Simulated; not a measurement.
Reaction: H3GeO2 (SMILES [GeH2]([OH])[O], doublet) → H3GeO2 (SMILES [OH][GeH][OH], doublet)
Each species at its own B3LYP-D3(BJ)/def2-TZVP minimum, one conformer.

Total energies in hartree. Open shells are spin-unrestricted; no spin-orbit coupling. Cores are frozen in correlated methods (noble-gas shells, and filled d and f shells in the p block). No relativity.

```csv
species,HF/cc-pVTZ,CCSD(T)/cc-pVTZ,HF/cc-pVQZ,CCSD(T)/cc-pVQZ,CCSD(T)/cc-pVDZ,CCSDT(Q)/cc-pVDZ
"1: H3GeO2 (SMILES [O][GeH2][OH], doublet)",-2226.93174,-2227.52884,-2226.94916,-2227.58919,-2227.26602,-2227.26821
"2: H3GeO2 (SMILES [OH][GeH][OH], doublet)",-2226.95661,-2227.58185,-2226.97479,-2227.64427,-2227.31145,-2227.31382
```

**Question.** Work out the isomerisation energy (electronic) in kcal/mol: take Hartree-Fock from cc-pVQZ, extrapolate the CCSD(T) correlation energy as X^-3 (X = 3, 4), and add CCSDT(Q) - CCSD(T) in cc-pVDZ. 1 hartree = 627.51 kcal/mol.

**Answer.** 
Species 1: correlation (64·(-0.64003) - 27·(-0.59710))/37 = -0.67136; step -0.00219; E1 = -2226.94916 + (-0.67136) + (-0.00219) = -2227.62271
Species 2: correlation (64·(-0.66948) - 27·(-0.62524))/37 = -0.70176; step -0.00237; E2 = -2226.97479 + (-0.70176) + (-0.00237) = -2227.67892
-1·E1 +1·E2 = -0.05621 hartree = -35.3 kcal/mol.
